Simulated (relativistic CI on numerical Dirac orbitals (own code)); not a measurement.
# Sensitivity of the levels of Sg LXXIII to α and to the nuclear radius

Computed by Dirac-Coulomb-Breit CI, KLI orbitals optimised for each configuration, derivatives by finite differences, unscaled Slater integrals, QED left out (own radial code, finite nucleus).

CI space (outside the closed core [Ar] 3d10): 4s2 4p4, 4s2 4p3 4d, 4s 4p5, 4s2 4p2 4d2, 4s2 4p3 4f, 4p6, 4s 4p4 4d, 4s2 4p2 4f2. Levels of other configurations are missing.

With x = (α/α₀)² − 1 an excitation energy changes as ω = ω₀ + qx; K = 2q/ω₀ is the relative enhancement. Terms are leading LS components, so labels can repeat. The field-shift factor is F = δν/δ⟨r²⟩ for the transition from the lowest level.

Lowest level 4s2 4p4 3P_2.

| Level | ω₀ (cm⁻¹) | q (cm⁻¹) | F (GHz/fm²) |
| --- | --- | --- | --- |
| 4s2 4p4 1S_0 | 121775 | 5384 | 20.5 |
| 4s2 4p3 4d 3D°_2 | 2246728 | 182900 | 305 |
| 4s2 4p3 4d 3P°_0 | 2290570 | 186200 | 313 |
| 4s2 4p3 4d 3D°_1 | 2304717 | 191700 | 266 |
| 4s2 4p3 4d 3F°_3 | 2305320 | 185500 | 317 |
| 4s2 4p3 4d 3F°_4 | 3295120 | 1.265e+06 | 512 |
| 4s2 4p3 4d 3D°_2 | 3369952 | 1.29e+06 | 404 |
| 4s2 4p3 4d 3D°_3 | 3509576 | 1.288e+06 | 493 |
| 4s2 4p3 4d 3D°_1 | 3565017 | 1.292e+06 | 479 |
| 4s2 4p2 4d2 3F_2 | 4506570 | 397600 | 489 |
| 4s2 4p2 4d2 3P_0 | 4635869 | 407600 | 491 |
| 4s2 4p4 3P_1 | 5458290 | 8.811e+06 | -11300 |
| 4s2 4p4 1D_2 | 5505614 | 8.567e+06 | -11000 |
| 4s2 4p2 4d2 3F_3 | 5601670 | 1.476e+06 | 671 |
| 4s2 4p2 4d2 1G_4 | 5624793 | 1.43e+06 | 706 |
| 4s2 4p2 4d2 3P_2 | 5662810 | 1.559e+06 | 580 |
| 4s2 4p2 4d2 3P_1 | 5703331 | 1.507e+06 | 644 |
| 4s2 4p3 4f 3F_3 | 5824472 | 1.332e+06 | 635 |
| 4s2 4p3 4f 3F_2 | 5875028 | 1.513e+06 | 395 |
| 4s2 4p3 4f 3D_1 | 5890960 | 1.343e+06 | 632 |
| 4s2 4p3 4f 3G_4 | 5949047 | 1.374e+06 | 708 |
| 4s2 4p3 4f 3G_5 | 6182100 | 1.606e+06 | 838 |
| 4s2 4p3 4f 3F_3 | 6186094 | 1.619e+06 | 774 |

At this charge energies of transitions that change n are usually good to better than 1 %, and those within a shell (Δn = 0) to a few per cent.

Question: Which transition from the lowest level has the largest |K|?

Answer: 4s2 4p4 3P_1 at 5458290 cm⁻¹, K = 3.23.
